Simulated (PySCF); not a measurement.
PySCF input file for Ga(H)(Cl)2(OH2) (Cl2GaH3O), SMILES O.[Cl][GaH][Cl] (of its parts, which are bonded in the computed structure), neutral, multiplicity 1, PBE/def2-TZVP. The structure is a stationary point at B3LYP-D3(BJ)/def2-SVP. The structure was generated by enumeration; whether it is a known compound was not checked.

```python
import numpy as np
from pyscf import gto, scf, dft, lo
from pyscf.data import radii
from pyscf.prop.polarizability import rks as pol

mol = gto.M(
    atom='''
    Ga    0.58883580   -0.04565261    0.00000000
    H     2.10880230   -0.35020158    0.00000000
    Cl   -0.43391867    0.60657861   -1.82939698
    Cl   -0.43391867    0.60657861    1.82939697
    O    -0.44419753   -1.89816784    0.00000001
    H    -1.02794856   -1.83644871    0.77782769
    H    -1.02794855   -1.83644872   -0.77782768
    ''',
    basis='def2-TZVP',
    charge=0,
    spin=0,
    symmetry=True,
    max_memory=1600,
    verbose=4,
)
mf = dft.RKS(mol, xc='pbe').density_fit(auxbasis='def2-universal-jkfit')
mf.grids.level = 3
mf.conv_tol = 1e-10
mf.max_cycle = 100
mf.kernel()
mf.analyze()

# [left out here: the lines that compute and print the populations, bond orders and multipoles]
```

It prints:

```
[...]
MO #78 (A" #30), energy= 0.779962189055102 occ= 0
MO #79 (A' #49), energy= 0.84931164235022 occ= 0
MO #80 (A' #50), energy= 0.872303804010827 occ= 0
MO #81 (A' #51), energy= 0.899129265129587 occ= 0
MO #82 (A" #31), energy= 0.918622083645299 occ= 0
MO #83 (A" #32), energy= 0.928057069914921 occ= 0
MO #84 (A' #52), energy= 0.977408699777709 occ= 0
MO #85 (A" #33), energy= 0.997514669584298 occ= 0
MO #86 (A' #53), energy= 0.999807877132632 occ= 0
MO #87 (A" #34), energy= 1.05191032730954 occ= 0
MO #88 (A' #54), energy= 1.10624289791299 occ= 0
MO #89 (A" #35), energy= 1.10722535922546 occ= 0
MO #90 (A' #55), energy= 1.14339868666521 occ= 0
MO #91 (A' #56), energy= 1.23638336719908 occ= 0
MO #92 (A" #36), energy= 1.36144571203967 occ= 0
MO #93 (A' #57), energy= 1.44661320265504 occ= 0
MO #94 (A" #37), energy= 1.45829904667618 occ= 0
MO #95 (A' #58), energy= 1.57097242778783 occ= 0
MO #96 (A" #38), energy= 1.61919620732235 occ= 0
MO #97 (A" #39), energy= 1.67163038771068 occ= 0
MO #98 (A" #40), energy= 1.68518308308252 occ= 0
MO #99 (A' #59), energy= 1.69953587169503 occ= 0
MO #100 (A' #60), energy= 1.71925565861117 occ= 0
MO #101 (A" #41), energy= 1.74773827136558 occ= 0
MO #102 (A' #61), energy= 1.75742039328045 occ= 0
MO #103 (A" #42), energy= 1.76638077847735 occ= 0
MO #104 (A" #43), energy= 1.7857040364944 occ= 0
MO #105 (A' #62), energy= 1.81890015889808 occ= 0
MO #106 (A" #44), energy= 1.82135450406926 occ= 0
MO #107 (A' #63), energy= 1.82365771064855 occ= 0
MO #108 (A' #64), energy= 1.87415146524213 occ= 0
MO #109 (A' #65), energy= 1.96449761951819 occ= 0
MO #110 (A" #45), energy= 1.98917307223379 occ= 0
MO #111 (A' #66), energy= 1.99939792559984 occ= 0
MO #112 (A" #46), energy= 2.00736461505489 occ= 0
MO #113 (A" #47), energy= 2.01369534080221 occ= 0
MO #114 (A' #67), energy= 2.01734305572627 occ= 0
MO #115 (A" #48), energy= 2.01783029730569 occ= 0
MO #116 (A' #68), energy= 2.01823425339696 occ= 0
MO #117 (A" #49), energy= 2.0606541342244 occ= 0
MO #118 (A' #69), energy= 2.06070396658351 occ= 0
MO #119 (A' #70), energy= 2.08193945648017 occ= 0
MO #120 (A' #71), energy= 2.10241465961636 occ= 0
MO #121 (A" #50), energy= 2.10348886086563 occ= 0
MO #122 (A' #72), energy= 2.13555398203779 occ= 0
MO #123 (A" #51), energy= 2.16307757533293 occ= 0
MO #124 (A' #73), energy= 2.16367860112403 occ= 0
MO #125 (A' #74), energy= 2.1821546264943 occ= 0
MO #126 (A" #52), energy= 2.1824784921583 occ= 0
MO #127 (A' #75), energy= 2.20016863997653 occ= 0
MO #128 (A" #53), energy= 2.22045241535465 occ= 0
MO #129 (A" #54), energy= 2.23721179905358 occ= 0
MO #130 (A' #76), energy= 2.25489549826702 occ= 0
MO #131 (A" #55), energy= 2.27727050921316 occ= 0
MO #132 (A' #77), energy= 2.28940512273964 occ= 0
MO #133 (A' #78), energy= 2.34355412995768 occ= 0
MO #134 (A" #56), energy= 2.38222791683042 occ= 0
MO #135 (A' #79), energy= 2.40703682024188 occ= 0
MO #136 (A' #80), energy= 2.47904662735418 occ= 0
MO #137 (A' #81), energy= 2.52081802602372 occ= 0
MO #138 (A" #57), energy= 2.53883970574342 occ= 0
MO #139 (A' #82), energy= 2.55955471704383 occ= 0
MO #140 (A" #58), energy= 2.60404390869738 occ= 0
MO #141 (A' #83), energy= 2.6318064611796 occ= 0
MO #142 (A" #59), energy= 2.67943867981013 occ= 0
MO #143 (A' #84), energy= 2.7199971584979 occ= 0
MO #144 (A' #85), energy= 2.97456901977141 occ= 0
MO #145 (A' #86), energy= 3.49032233266027 occ= 0
MO #146 (A' #87), energy= 3.59953197036409 occ= 0
MO #147 (A" #60), energy= 3.78678960533484 occ= 0
MO #148 (A' #88), energy= 3.85826138759655 occ= 0
MO #149 (A" #61), energy= 4.0918398566249 occ= 0
MO #150 (A' #89), energy= 4.90735003067095 occ= 0
MO #151 (A' #90), energy= 4.99819798544416 occ= 0
MO #152 (A' #91), energy= 5.06326230844463 occ= 0
MO #153 (A' #92), energy= 5.18793894789886 occ= 0
MO #154 (A" #62), energy= 5.22520288103164 occ= 0
MO #155 (A" #63), energy= 5.25528379123188 occ= 0
MO #156 (A" #64), energy= 5.75956547172543 occ= 0
MO #157 (A' #93), energy= 6.0617608762514 occ= 0
MO #158 (A' #94), energy= 6.25932438360638 occ= 0
MO #159 (A" #65), energy= 6.31068028587517 occ= 0
MO #160 (A' #95), energy= 6.37639215445079 occ= 0
MO #161 (A' #96), energy= 6.74910240512158 occ= 0
MO #162 (A" #66), energy= 6.78182385585247 occ= 0
MO #163 (A' #97), energy= 10.5541553487613 occ= 0
MO #164 (A" #67), energy= 10.5589518741229 occ= 0
MO #165 (A' #98), energy= 10.5629986889784 occ= 0
MO #166 (A" #68), energy= 10.5749429184138 occ= 0
MO #167 (A' #99), energy= 10.8133206519396 occ= 0
MO #168 (A" #69), energy= 10.8629953350341 occ= 0
MO #169 (A" #70), energy= 24.6073739601888 occ= 0
MO #170 (A' #100), energy= 24.7276480376633 occ= 0
MO #171 (A' #101), energy= 42.9501642047692 occ= 0
 ** Mulliken pop on meta-lowdin orthogonal AOs  **
 ** Mulliken pop  **
pop of  0 Ga 1s           1.99997
pop of  0 Ga 2s           1.99960
pop of  0 Ga 3s           1.99731
pop of  0 Ga 4s           1.00386
pop of  0 Ga 5s           0.01023
pop of  0 Ga 6s           0.00091
pop of  0 Ga 2px          1.99995
pop of  0 Ga 2py          1.99995
pop of  0 Ga 2pz          1.99995
pop of  0 Ga 3px          1.99986
pop of  0 Ga 3py          1.99983
pop of  0 Ga 3pz          1.99983
pop of  0 Ga 4px          0.65905
pop of  0 Ga 4py          0.33191
pop of  0 Ga 4pz          0.44027
pop of  0 Ga 5px          0.01273
pop of  0 Ga 5py          0.00682
pop of  0 Ga 5pz          0.01475
pop of  0 Ga 6px          0.00030
pop of  0 Ga 6py          0.00020
pop of  0 Ga 6pz          0.00032
pop of  0 Ga 3dxy         1.99832
pop of  0 Ga 3dyz         1.99830
pop of  0 Ga 3dz^2        1.99794
pop of  0 Ga 3dxz         1.99785
pop of  0 Ga 3dx2-y2      1.99753
pop of  0 Ga 4dxy         0.00257
pop of  0 Ga 4dyz         0.00230
pop of  0 Ga 4dz^2        0.00340
pop of  0 Ga 4dxz         0.00304
pop of  0 Ga 4dx2-y2      0.00231
pop of  0 Ga 5dxy         0.00202
pop of  0 Ga 5dyz         0.00163
pop of  0 Ga 5dz^2        0.00135
pop of  0 Ga 5dxz         0.00155
pop of  0 Ga 5dx2-y2      0.00120
pop of  0 Ga 6dxy         0.00049
pop of  0 Ga 6dyz         0.00075
pop of  0 Ga 6dz^2        0.00062
pop of  0 Ga 6dxz         0.00046
pop of  0 Ga 6dx2-y2      0.00041
pop of  0 Ga 4f-3         0.00047
pop of  0 Ga 4f-2         0.00029
pop of  0 Ga 4f-1         0.00099
pop of  0 Ga 4f+0         0.00089
pop of  0 Ga 4f+1         0.00136
pop of  0 Ga 4f+2         0.00052
pop of  0 Ga 4f+3         0.00075
pop of  1 H 1s            1.04378
pop of  1 H 2s            0.00335
pop of  1 H 3s            0.00061
pop of  1 H 2px           0.00217
pop of  1 H 2py           0.00016
pop of  1 H 2pz           0.00011
pop of  2 Cl 1s           1.99999
pop of  2 Cl 2s           1.99964
pop of  2 Cl 3s           1.86149
pop of  2 Cl 4s           0.00129
pop of  2 Cl 5s           0.00021
pop of  2 Cl 2px          1.99989
pop of  2 Cl 2py          1.99989
pop of  2 Cl 2pz          1.99988
pop of  2 Cl 3px          1.86016
pop of  2 Cl 3py          1.88618
pop of  2 Cl 3pz          1.70549
pop of  2 Cl 4px          0.00126
pop of  2 Cl 4py          0.00046
pop of  2 Cl 4pz          0.00087
pop of  2 Cl 5px          0.00016
pop of  2 Cl 5py          0.00015
pop of  2 Cl 5pz          0.00023
pop of  2 Cl 6px          0.00013
pop of  2 Cl 6py          0.00009
pop of  2 Cl 6pz          0.00006
pop of  2 Cl 3dxy         0.00091
pop of  2 Cl 3dyz         0.00267
pop of  2 Cl 3dz^2        0.00329
pop of  2 Cl 3dxz         0.00378
pop of  2 Cl 3dx2-y2      0.00094
pop of  2 Cl 4dxy         0.00007
pop of  2 Cl 4dyz         0.00019
pop of  2 Cl 4dz^2        0.00021
pop of  2 Cl 4dxz         0.00026
pop of  2 Cl 4dx2-y2      0.00008
pop of  2 Cl 4f-3         0.00001
pop of  2 Cl 4f-2         0.00013
pop of  2 Cl 4f-1         0.00013
pop of  2 Cl 4f+0         0.00013
pop of  2 Cl 4f+1         0.00026
pop of  2 Cl 4f+2         0.00010
pop of  2 Cl 4f+3         0.00001
pop of  3 Cl 1s           1.99999
pop of  3 Cl 2s           1.99964
pop of  3 Cl 3s           1.86149
pop of  3 Cl 4s           0.00129
pop of  3 Cl 5s           0.00021
pop of  3 Cl 2px          1.99989
pop of  3 Cl 2py          1.99989
pop of  3 Cl 2pz          1.99988
pop of  3 Cl 3px          1.86016
pop of  3 Cl 3py          1.88618
pop of  3 Cl 3pz          1.70549
pop of  3 Cl 4px          0.00126
pop of  3 Cl 4py          0.00046
pop of  3 Cl 4pz          0.00087
pop of  3 Cl 5px          0.00016
pop of  3 Cl 5py          0.00015
pop of  3 Cl 5pz          0.00023
pop of  3 Cl 6px          0.00013
pop of  3 Cl 6py          0.00009
pop of  3 Cl 6pz          0.00006
pop of  3 Cl 3dxy         0.00091
pop of  3 Cl 3dyz         0.00267
pop of  3 Cl 3dz^2        0.00329
pop of  3 Cl 3dxz         0.00378
pop of  3 Cl 3dx2-y2      0.00094
pop of  3 Cl 4dxy         0.00007
pop of  3 Cl 4dyz         0.00019
pop of  3 Cl 4dz^2        0.00021
pop of  3 Cl 4dxz         0.00026
pop of  3 Cl 4dx2-y2      0.00008
pop of  3 Cl 4f-3         0.00001
pop of  3 Cl 4f-2         0.00013
pop of  3 Cl 4f-1         0.00013
pop of  3 Cl 4f+0         0.00013
pop of  3 Cl 4f+1         0.00026
pop of  3 Cl 4f+2         0.00010
pop of  3 Cl 4f+3         0.00001
pop of  4 O 1s            1.99993
pop of  4 O 2s            1.62003
pop of  4 O 3s            0.00218
pop of  4 O 4s            0.00081
pop of  4 O 5s            0.00008
pop of  4 O 2px           1.62554
pop of  4 O 2py           1.87912
pop of  4 O 2pz           1.38348
pop of  4 O 3px           0.00177
pop of  4 O 3py           0.00382
pop of  4 O 3pz           0.00541
pop of  4 O 4px           0.00050
pop of  4 O 4py           0.00028
pop of  4 O 4pz           0.00030
pop of  4 O 3dxy          0.00169
pop of  4 O 3dyz          0.00059
pop of  4 O 3dz^2         0.00081
pop of  4 O 3dxz          0.00479
pop of  4 O 3dx2-y2       0.00279
pop of  4 O 4dxy          0.00010
pop of  4 O 4dyz          0.00009
pop of  4 O 4dz^2         0.00005
pop of  4 O 4dxz          0.00016
pop of  4 O 4dx2-y2       0.00016
pop of  4 O 4f-3          0.00004
pop of  4 O 4f-2          0.00000
pop of  4 O 4f-1          0.00007
pop of  4 O 4f+0          0.00007
pop of  4 O 4f+1          0.00061
pop of  4 O 4f+2          0.00014
pop of  4 O 4f+3          0.00009
pop of  5 H 1s            0.61142
pop of  5 H 2s            0.00699
pop of  5 H 3s            0.00665
pop of  5 H 2px           0.00075
pop of  5 H 2py           0.00146
pop of  5 H 2pz           0.00074
pop of  6 H 1s            0.61142
pop of  6 H 2s            0.00699
pop of  6 H 3s            0.00665
pop of  6 H 2px           0.00075
pop of  6 H 2py           0.00146
pop of  6 H 2pz           0.00074
 [note: PySCF takes these on meta-Lowdin orbitals]
 ** Mulliken atomic charges  **
charge of    0Ga =      0.50307
charge of    1H =     -0.05018
charge of    2Cl =     -0.33069
charge of    3Cl =     -0.33069
charge of    4O =     -0.53550
charge of    5H =      0.37200
charge of    6H =      0.37200
Dipole moment(X, Y, Z, Debye): -0.88629, -3.16943, -0.00000
Mulliken charges [ 0.4554 -0.0527 -0.3147 -0.3147 -0.4693  0.3479  0.3479] spin [0. 0. 0. 0. 0. 0. 0.]
lowdin charges [-0.4729 -0.08    0.1095  0.1095 -0.0428  0.1883  0.1883] spin [0. 0. 0. 0. 0. 0. 0.]
meta_lowdin charges [ 0.5031 -0.0502 -0.3307 -0.3307 -0.5355  0.372   0.372 ] spin [0. 0. 0. 0. 0. 0. 0.]
IAO charges [ 0.6164 -0.1218 -0.347  -0.347  -0.5796  0.3894  0.3894] spin [0. 0. 0. 0. 0. 0. 0.]
bond order Ga1-H2: Mayer 0.910, Wiberg (Lowdin) 0.942
bond order Ga1-Cl3: Mayer 1.012, Wiberg (Lowdin) 1.710
bond order Ga1-Cl4: Mayer 1.012, Wiberg (Lowdin) 1.710
bond order Ga1-O5: Mayer 0.402, Wiberg (Lowdin) 0.703
bond order O5-H6: Mayer 0.855, Wiberg (Lowdin) 1.005
bond order O5-H7: Mayer 0.855, Wiberg (Lowdin) 1.005
dipole / D [-0.8863 -3.1694 -0.    ] traceless quadrupole (Buckingham) / D A [[ 3.2424  8.4373 -0.    ]
 [ 8.4373  4.5423  0.    ]
 [-0.      0.     -7.7847]]
ESP charges [ 0.4582 -0.0813 -0.2903 -0.2903 -0.5409  0.3723  0.3723]
Isotropic polarizability 59.9561023757
Polarizability anisotropy 15.1630748754
```

The run converged.

Cost: around 50 core-seconds (rough).
